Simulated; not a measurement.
Reaction (formal exchange of groups at a C–C bond): `CC(F)C(F)F` + `FCOCF` → `FCOC(F)C(F)F` + `CCF`

Calculated with an electronic-structure code (gas phase, PBE0-D4/def2-TZVP geometries, no zero-point term in ΔE). CCSD(T)/CBS adds triple-zeta CCSD(T) − MP2 to the extrapolated MP2 energy (def2 sets, frozen cores). Functionals use def2-TZVPP. One conformer a species, not always the lowest.

| level | ΔE (kJ/mol) |
| --- | --- |
| ωB97M-V | 8.0 |
| MP2/def2-QZVPP | 9.6 |

(1) What does CCSD(T)/CBS give? (Best estimate.)

Largest T1 diagnostic among the species: 0.012.

Answers

(1) Computed: +8.8 kJ/mol. The listed levels differ from it by -0.8, 0.8 kJ/mol.

In def2-TZVPP, CCSD(T) changes the Hartree–Fock value by +3.7 kJ/mol (the triples alone add +0.4 kJ/mol) and MP2 changes it by +4.8 kJ/mol.

CCSD(T)/CBS has its own doubt, a few kJ/mol and more with outer-core shells, so smaller differences from it don't rank the levels.

Wall times of runs on species here: PBE0-D4/def2-TZVP vibrational analysis (3 runs), 30 s to 3.2 min each. They ran on 2 to 4 threads of Arm Neoverse V1 (where recorded). Some shared hosts; development build.
